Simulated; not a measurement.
Question: Charge is removed step by step from the 5s1/2 level of In2+, starting from [Kr] 4d10 5s1. Calculated with a radial shooting solver on a logarithmic mesh with Libxc functionals: Dirac Kohn-Sham, PBE, spin-unpolarised, spherical densities, finite nucleus; Fermi nuclear charge, rms radius 4.6156 fm. At the starting occupation the eigenvalue is -23.667 eV. Estimate the energy to remove one whole electron from this level, the eigenvalue at the end, and how far E(n) bends from a straight line.

Answer: Delta-SCF 28.319 eV; final eigenvalue -33.055 eV; the deviation from the straight line is -1.176 eV at 0.5 electron removed, the largest on the grid computed. Slater's transition state (half an electron removed) gives 28.296 eV. Integrating minus the eigenvalue over the occupation (Janak's theorem) gives 28.319 eV. The mean slope of the eigenvalue, de/dn, is 9.39 eV per electron. Ionisation energy of In2+ in the NIST Atomic Spectra Database: 28.044 eV (measured).

Beside tabulated values, note that spin-unpolarised runs miss the spin-polarisation part of the exchange energy of open shells.

Cost: 11 timed runs behind this needed 0.11 to 0.18 s of wall time each (median 0.12 s), on one thread (processor not recorded).
